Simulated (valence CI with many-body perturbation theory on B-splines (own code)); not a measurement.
## Pa²⁸⁺: what the settings do

Calculated by configuration interaction combined with many-body perturbation theory (CI+MBPT): three valence electrons over a frozen Dirac-Fock core [Kr] 4d10 4f14, radial functions for each j: 6 s, 6 p, 5 d, 3 f, 1 g, with the one-electron correlation potential Σ1 (screened to all orders), the two-electron term Σ2, the three-electron term Σ3, Breit, model QED; selected single and double excitations, second order for the rest, scaled by the run's own slope (own B-spline code, finite nucleus).

No measured spectrum was set against this ion. As an estimate, large intervals hold to a few tenths of a per cent, small ones and those within an open d or f shell to about a per cent. The list stops below the first excitations out of the core.

The reference run has the lowest level (5s^2 5p1/2) J=1/2 and an ionisation energy of 902.744 eV. Its largest variational space holds 1753 state functions.

Levels are named by their leading jj configuration (3d3/2^4 stands for four electrons in 3d with j = 3/2), which in mixed levels can hold well under half, so a name can repeat and another be missing. Letters in brackets count levels of one name in rising energy.

Changed runs:
A. core polarisation of operators on → off
B. highest l in the core sums 6 → 3
C. natural orbitals for correlation on → off
D. correlating orbitals by l 3 3 3 2 1 → 2 2 1 1 0; natural orbitals for correlation on → off (bad on purpose)

Excitation energies of the reference run in cm⁻¹, and shifts in cm⁻¹:

```json
{"Level": "(5s 5p1/2^2) J=1/2", "Reference": "521734", "A": "0", "B": "-1185", "C": "-28", "D": "-30"}
{"Level": "(5s^2 5p3/2) J=3/2", "Reference": "529724", "A": "0", "B": "-998", "C": "-34", "D": "-70"}
{"Level": "(5s 5p1/2 5p3/2) J=3/2 [a]", "Reference": "987961", "A": "0", "B": "-6461", "C": "-282", "D": "-528"}
{"Level": "(5s 5p1/2 5p3/2) J=5/2", "Reference": "1028970", "A": "0", "B": "-3831", "C": "-134", "D": "-165"}
{"Level": "(5s 5p1/2 5p3/2) J=3/2 [b]", "Reference": "1082770", "A": "0", "B": "+1059", "C": "-10", "D": "+123"}
{"Level": "(5s 5p1/2 5p3/2) J=1/2", "Reference": "1090250", "A": "0", "B": "+5052", "C": "+2.7", "D": "+116"}
{"Level": "Ionisation energy (eV)", "Reference": "902.744", "A": "0", "B": "-0.632", "C": "-0.033", "D": "-0.066"}
```

No effect on these energies: A.

Cost: 5 timed runs behind this needed 59 s to 1.9 min of wall time each (median 1.7 min), on one thread of Arm Neoverse N1. The hosts were shared, so the times are rough.
